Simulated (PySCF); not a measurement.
Geometry:
| atom | x (Å) | y (Å) | z (Å) |
| --- | --- | --- | --- |
| Hf1 | 0.074 | 0.036 | -1.354 |
| C2 | 0.515 | -0.961 | 0.892 |
| I3 | 1.582 | -2.743 | 0.967 |
| C4 | -0.894 | -0.847 | 0.778 |
| C5 | -1.203 | 0.533 | 0.734 |
| C6 | 0.009 | 1.263 | 0.821 |
| C7 | 1.077 | 0.341 | 0.918 |
| H8 | -1.598 | -1.675 | 0.721 |
| H9 | -2.200 | 0.959 | 0.628 |
| H10 | 0.103 | 2.348 | 0.794 |
| H11 | 2.138 | 0.577 | 0.988 |
| Cl12 | 2.297 | 0.052 | -2.127 |
| Cl13 | -0.949 | 1.895 | -2.365 |
| Cl14 | -0.970 | -1.820 | -2.354 |

Geometry: PBE0-D3(BJ)/def2-SVP; GIAO absolute shieldings from PySCF 2.14.0 with density-fitted response routines, gas phase, scalar relativity only through the core potential, averaged over equivalent atoms.

At B3LYP/pcSseg-1 (def2-TZVP on Hf, def2-TZVP on I) (267 basis functions, 59 s wall time on 1 thread of an Intel Xeon 6975P-C, shared host):
```tsv
atoms	σ (ppm)
C4/C7	50.4
C5/C6	57.6
C2	60.9
H8/H11	24.72
H9/H10	24.86
Cl12/Cl13/Cl14	538.4
```

Q: Predict the values at PBE0/pcSseg-1 (def2-TZVP on Hf, def2-TZVP on I) on the same geometry.

A: 
```
         atoms  σ at PBE0/pcSseg-1 (def2-TZVP on Hf, def2-TZVP on I)  change
         C4/C7                                                  56.8    +6.4
         C5/C6                                                  63.4    +5.8
            C2                                                  68.2    +7.3
        H8/H11                                                 24.48   -0.24
        H9/H10                                                 24.62   -0.24
Cl12/Cl13/Cl14                                                 562.9   +24.5
```

The largest change is at Cl12/Cl13/Cl14 (chlorine bonded to Hf). Cost: 267 basis functions, 76 s wall time on 1 thread of an Intel Xeon 6975P-C, shared host. The order of the carbon signals is the same at both levels.

Hf, I is described by an effective core potential, so it has no shielding of its own here; spin–orbit effects on the atoms bonded to it, which can be large, are absent, and the values of these neighbours are rough. The averaged Cl atoms aren't alike in the static structure (σ from 513 to 551 ppm); the average presumes fast exchange among these sites.
